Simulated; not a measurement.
Species: Mo3+. Configuration: [Ar] 3d10 4s2 4p4 4d5 (not the ground configuration).

Method: Dirac Kohn-Sham, PBE, spin-unpolarised, spherical densities, finite nucleus; open shells fill j = l - 1/2 first; Fermi nuclear charge, rms radius 4.4091 fm; computed with a radial shooting solver on a logarithmic mesh with Libxc functionals.

Energy parts (eV):
part                       energy
total                 -110060.925
kinetic                114128.198
electron-nucleus      -264504.203
Hartree                 43647.324
exchange-correlation    -3332.244

Orbitals (lengths in bohr, moments of r in powers of bohr):
| orbital | occ. | eigenvalue (eV) | <r^2> |
|---|---|---|---|
| 1s1/2 | 2 | -19852.91 | 0.001669 |
| 2s1/2 | 2 | -2836.443 | 0.02779 |
| 2p1/2 | 2 | -2612.668 | 0.02098 |
| 2p3/2 | 4 | -2506.066 | 0.02235 |
| 3s1/2 | 2 | -514.5823 | 0.2104 |
| 3p1/2 | 2 | -429.3638 | 0.2085 |
| 3p3/2 | 4 | -411.7987 | 0.2187 |
| 3d3/2 | 4 | -261.1018 | 0.2048 |
| 3d5/2 | 6 | -257.7739 | 0.2081 |
| 4s1/2 | 2 | -99.6645 | 1.338 |
| 4p1/2 | 2 | -74.8877 | 1.584 |
| 4p3/2 | 2 | -72.2207 | 1.657 |
| 4d3/2 | 4 | -35.2801 | 2.819 |
| 4d5/2 | 1 | -34.9688 | 2.860 |
| 5s1/2 | 0 | -27.4644 | 7.875 |
| 5p1/2 | 0 | -21.5207 | 10.28 |
| 5p3/2 | 0 | -21.1007 | 10.64 |

The highest occupied level is 4d5/2 at -34.969 eV. Summed over all electrons, <r^2> = 27.27 bohr^2, which gives a Langevin (diamagnetic) susceptibility term of -21.6 x 10^-6 cm^3/mol. The electron density at the nucleus is 9.087e+04 e/bohr^3.

The run behind this took 0.17 s (wall time) on one thread (processor not recorded).
